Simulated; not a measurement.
Reactions of C₂H₉BSSi (`CBS[SiH2]C`).

Program: an electronic-structure code. Geometries: PBE0-D4/def2-TZVP. ΔE: electronic, gas phase. CBS: MP2 limit from def2 TZ/QZ plus the TZ coupled-cluster correction, frozen cores. This one scheme is used for every species. One conformer a species, not always the lowest.

(1) Order these by ΔE at CCSD(T)/CBS, lowest first. (Best estimate.)
A. `CBS[SiH2]C` + `BSC(O)O` → `BSC(O)OC` + `BS[SiH2]C`
B. `CBS[SiH2]C` + `BO` → `BO[SiH2]C` + `CBS`
C. `CBS[SiH2]C` + H₂ → `BS[SiH2]C` + CH₄
D. `CBS[SiH2]C` + `C=O` → `C[SiH2]C=O` + `CBS`
E. `CBS[SiH2]C` + `BN[SiH3]` → `BN([SiH3])[SiH2]C` + `CBS`

Largest T1 diagnostic: 0.015, for `C=O`.

## Answers

(1) B (-31.7 kJ/mol), C (-17.0 kJ/mol), E (+9.0 kJ/mol), D (+73.3 kJ/mol), A (+91.1 kJ/mol).

Wall times of runs on species here: PBE0-D4/def2-TZVP vibrational analysis (11 runs), 0.15 s to 4.5 min each. They ran on 2 to 4 threads of various AMD EPYC, Arm Neoverse and Intel Xeon processors (where recorded), plus one NVIDIA H100 GPU for one of the runs. Some shared hosts and GPUs; development build.
